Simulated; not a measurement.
Sg, configuration [Rn] 5f14 6d4 7s2 (the NIST ground configuration).

All-electron calculation, Dirac Kohn-Sham, PBE, spin-unpolarised, spherical densities, finite nucleus; open shells are shared between the two j in proportion to 2j + 1; Fermi nuclear charge, rms radius 5.97 fm (estimated from 0.836 A^(1/3) + 0.57 fm). Program: a radial shooting solver on a logarithmic mesh with Libxc functionals.

Energy parts (Ry):
total: -81491.1567
kinetic: 109914.5533
electron-nucleus: -219764.6857
Hartree: 29616.6368
exchange-correlation: -1257.6611

Orbitals (lengths in bohr, moments of r in powers of bohr; r(max) is where P^2 peaks):
| orbital | occ. | eigenvalue (Ry) | <r^2> | <r^4> | r(max) |
|---|---|---|---|---|---|
| 1s1/2 | 2 | -12135.81 | 0.0001705 | 8.828e-08 | 0.006081 |
| 2s1/2 | 2 | -2401.294 | 0.002446 | 0.00001101 | 0.03845 |
| 2p1/2 | 2 | -2332.880 | 0.001613 | 5.923e-06 | 0.02596 |
| 2p3/2 | 4 | -1747.044 | 0.002764 | 0.00001509 | 0.03692 |
| 3s1/2 | 2 | -632.6855 | 0.01601 | 0.0003930 | 0.1098 |
| 3p1/2 | 2 | -599.9472 | 0.01410 | 0.0003217 | 0.1004 |
| 3p3/2 | 4 | -460.1067 | 0.02008 | 0.0006321 | 0.1218 |
| 3d3/2 | 4 | -408.7860 | 0.01479 | 0.0003853 | 0.09254 |
| 3d5/2 | 6 | -383.2927 | 0.01633 | 0.0004606 | 0.09793 |
| 4s1/2 | 2 | -174.4541 | 0.07237 | 0.007492 | 0.2432 |
| 4p1/2 | 2 | -158.7871 | 0.07072 | 0.007322 | 0.2377 |
| 4p3/2 | 4 | -119.8508 | 0.09543 | 0.01318 | 0.2774 |
| 4d3/2 | 4 | -95.32165 | 0.09162 | 0.01279 | 0.2636 |
| 4d5/2 | 6 | -88.68452 | 0.09888 | 0.01483 | 0.2741 |
| 4f5/2 | 6 | -56.39222 | 0.08676 | 0.01285 | 0.2262 |
| 4f7/2 | 8 | -54.48779 | 0.09001 | 0.01377 | 0.2307 |
| 5s1/2 | 2 | -42.24601 | 0.2874 | 0.1150 | 0.4890 |
| 5p1/2 | 2 | -35.49775 | 0.3018 | 0.1288 | 0.4958 |
| 5p3/2 | 4 | -24.88872 | 0.4067 | 0.2343 | 0.5727 |
| 5d3/2 | 4 | -15.03987 | 0.4750 | 0.3350 | 0.5985 |
| 5d5/2 | 6 | -13.49819 | 0.5155 | 0.3954 | 0.6214 |
| 6s1/2 | 2 | -6.60058 | 1.313 | 2.459 | 1.001 |
| 6p1/2 | 2 | -4.41449 | 1.572 | 3.641 | 1.067 |
| 6p3/2 | 4 | -2.57458 | 2.357 | 8.392 | 1.277 |
| 5f5/2 | 6 | -2.29970 | 0.8637 | 1.390 | 0.6977 |
| 5f7/2 | 8 | -2.02789 | 0.9158 | 1.587 | 0.7122 |
| 7s1/2 | 2 | -0.50494 | 10.23 | 166.6 | 2.539 |
| 6d3/2 | 1.6 | -0.33669 | 5.988 | 72.19 | 1.676 |
| 6d5/2 | 2.4 | -0.23556 | 7.431 | 117.1 | 1.800 |
| 7p1/2 | 0 | -0.16784 | 19.20 | 657.6 | 3.197 |
| 7p3/2 | 0 | -0.07082 | 35.86 | 2389 | 4.249 |

The highest occupied level is 6d5/2 at -3.205 eV. For comparison, the ionisation energy in NIST's Atomic Spectra Database is 7.8 eV (semi-empirical). In exact Kohn-Sham theory the highest level is minus the ionisation energy, but local and semilocal functionals leave it too shallow, through self-interaction and a potential that decays too fast; potentials with the right tail come closer. The density falls to 0.001 e/bohr^3 at r = 4.82 bohr. Summed over all electrons, <r^2> = 86.57 bohr^2, which gives a Langevin (diamagnetic) susceptibility term of -68.6 x 10^-6 cm^3/mol. The electron density at the nucleus is 2.053e+07 e/bohr^3.

Beside tabulated values, note that spin-unpolarised runs miss the spin-polarisation part of the exchange energy of open shells.

The run behind this took 0.41 s of wall time on one thread (processor not recorded).
